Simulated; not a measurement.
## Two structures, one formula

Two isomers of CH4LiMgN, singlet, relaxed at PBE0-D4/def2-TZVP (vibrations not checked).

A:

Li1  (-0.212, -2.898, 3.106)
Mg2  (0.287, -0.719, 1.409)
C3  (0.411, 0.759, -0.145)
N4  (-0.441, 0.398, -1.311)
H5  (1.430, 0.904, -0.522)
H6  (0.101, 1.758, 0.184)
H7  (-0.167, -0.501, -1.690)
H8  (-1.409, 0.297, -1.030)
(Å)

B:

| atom | x (Å) | y (Å) | z (Å) |
| --- | --- | --- | --- |
| Li1 | 1.1600 | -3.4167 | 2.7150 |
| Mg2 | 0.7375 | -1.4060 | 0.8684 |
| N3 | 0.4436 | -0.0091 | -0.4140 |
| C4 | -0.6181 | 0.9663 | -0.4906 |
| H5 | 1.0856 | 0.1303 | -1.1839 |
| H6 | -1.2172 | 0.8974 | -1.4130 |
| H7 | -1.3238 | 0.8290 | 0.3380 |
| H8 | -0.2677 | 2.0088 | -0.4201 |

Computed with an electronic-structure code (basis: def2-TZVPP); correlated methods freeze the cores. The outer core shell of Li, Na, Mg and K is correlated. The def2 sets are not built for correlating such inner shells, so the correlated values are less sure here. B3LYP uses VWN-RPA correlation.

Question: Which structure is lower at CCSD(T), and by how much? (To be estimated.)

Answer: By the calculation: B, by 1.093 eV (electronic energy, against the other). By their contacts, A is CH₄LiMgN ([Li][Mg][CH2][NH2]) and B is CH₄LiMgN ([Li][Mg][NH][CH3]).

All methods give the same order:

```csv
method,E(B) − E(A) (eV)
PBE-D4,-0.962
r2SCAN-D4,-1.082
PBE0-D4,-1.037
B3LYP-D4,-1.080
wB97M-V,-1.087
HF,-1.200
MP2,-1.143
CCSD,-1.114
CCSD(T),-1.093
```

T1 diagnostic: at most 0.011.

Labels in which every atom is bracketed show which atoms are joined, not bond orders.

Timing: 12 timed runs behind this (inputs of 8 atoms) needed 1.5 to 46 s of wall time each (median 4.1 s), on 2 threads of Arm Neoverse N1 or Arm Neoverse V2. Among them: PBE-D4/def2-TZVPP (2 runs), 1.5 to 3 s each; PBE0-D4/def2-TZVPP (2 runs), 2.7 to 4.1 s each; r2SCAN-D4/def2-TZVPP (2 runs), 3.5 to 6.5 s each; CCSD(T)/def2-TZVPP (2 runs), 35 to 46 s each. This isn't a like-for-like benchmark. The hosts were shared, so the times are rough. The program was a development build.
